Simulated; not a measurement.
Calculated with an electronic-structure code (gas phase, PBE0-D4/def2-TZVP geometries, no zero-point term in ΔE). CBS: MP2 limit from def2 TZ/QZ plus the TZ coupled-cluster correction, frozen cores. Functionals use def2-TZVPP. B3LYP here is the variant with VWN-RPA as its local correlation; programs differ in this. HSE06 is defined as in plane-wave codes. One conformer a species, not always the lowest. Close contacts that the SMILES don't draw, and that count in the energies: H···Al 2.01 Å in `[AlH2][S][AlH][SiH3]`.

Consider the redistribution: `[SiH3][AlH][PH2]` + `F[SiH2][S][AlH2]` → `[AlH2][S][AlH][SiH3]` + `F[SiH2]P`.

`[SiH3][AlH][PH2]`:

```xyz
9

Si    1.664   -0.507   -0.339
Al   -0.395    0.830   -0.301
P    -2.436   -0.185    0.148
H     1.398   -1.959   -0.138
H     2.584   -0.067    0.751
H     2.403   -0.353   -1.626
H    -0.392    2.371   -0.688
H    -1.929   -0.990    1.202
H    -2.896    0.861    0.991
```

`F[SiH2][S][AlH2]`:

Z-matrix (Å, degrees):
```
Si
S 1 2.117
F 1 1.599 2 110.5
H 1 1.479 2 107.6 3 117.4
H 1 1.480 2 112.0 3 -119.0
Al 2 2.190 1 98.6 3 72.9
H 6 1.577 2 116.3 1 -176.2
H 6 1.579 2 118.5 1 4.4
```

`[AlH2][S][AlH][SiH3]`:

Cartesian coordinates in Å:
```
Al 0.834 -0.639 1.377
S 2.395 0.228 0.028
Al 0.848 1.201 -1.107
Si -1.233 -0.039 -0.668
H -0.038 0.424 2.174
H 1.022 -2.136 1.847
H 1.048 2.378 -2.139
H -2.380 0.576 0.045
H -0.753 -1.160 0.265
H -1.742 -0.833 -1.822
```

`F[SiH2]P`:

Cartesian coordinates in Å:
```
F 0.129 -1.241 1.701
Si 0.335 -0.685 0.212
P -0.234 1.486 0.178
H 1.774 -0.800 -0.133
H -0.477 -1.541 -0.687
H -1.609 1.220 -0.063
H 0.081 1.561 -1.208
```

| level | ΔE (eV) |
| --- | --- |
| LDA (SPW92) | -0.42 |
| revPBE-D4 | -0.31 |
| HSE06-D4 | -0.32 |
| PBE0 | -0.29 |
| B3LYP | -0.16 |
| RPA@PBE/def2-TZVPP | -0.23 |
| MP2/def2-SVP | -0.23 |
| CCSD/def2-TZVPP | -0.22 |

(1) What does CCSD(T)/CBS give? (An estimate is asked.)

(2) What do rigid-rotor, harmonic-oscillator terms from PBE0-D4/def2-TZVP frequencies (298.15 K, 1 bar) make of the CCSD(T)/CBS value? (Best estimate.)

Largest T1 diagnostic among the species: 0.014.

Results:

(1) Computed: -0.27 eV. The listed levels differ from it by -0.15, -0.04, -0.05, -0.02, 0.11, 0.04, 0.04, 0.05 eV.

(2) The program gave: ΔZPE = +0.04 eV, ΔH = -0.26 eV, ΔS = -34 J/(mol·K), ΔG = -0.16 eV. Modes under 50 cm⁻¹ make the entropy rough.

In def2-TZVPP, CCSD(T) changes the Hartree–Fock value by −0.21 eV (the triples alone add −0.04 eV) and MP2 changes it by −0.21 eV. The D4 term adds −0.07 eV with B3LYP and −0.03 eV with PBE0; it sums over pairs of atoms, weighted by their polarisabilities, and B3LYP, whose exchange is more repulsive, gets the larger term. Leaving LDA and LC-ωPBE aside and taking each functional with its dispersion term where it has one, the values, not all of them listed here, spread over 0.13 eV, from PBE-D4 to B2PLYP. LDA lies −0.13 eV from PBE without D4.

CCSD(T)/CBS has its own doubt, a few kJ/mol and more with outer-core shells, so smaller differences from it don't rank the levels.

Wall-clock times of runs on species here (7 to 10 atoms): CCSD(T)/def2-SVP single point (4 runs), 1.2 to 4.2 s each; revPBE-D4/def2-TZVPP single point (4 runs), 1.9 to 5.5 s each; LC-wPBE/def2-TZVPP single point (4 runs), 2.2 to 6 s each; PBE0-D4/def2-TZVPP single point (4 runs), 2.3 to 8.5 s each; PBE0-D4/def2-TZVP relaxation (4 runs), 18 s to 2.3 min each; PBE0-D4/def2-TZVP vibrational analysis (4 runs), 61 s to 4.4 min each. They ran on 2 threads of Arm Neoverse V1. The hosts were shared, so the times are rough. The program was a development build.
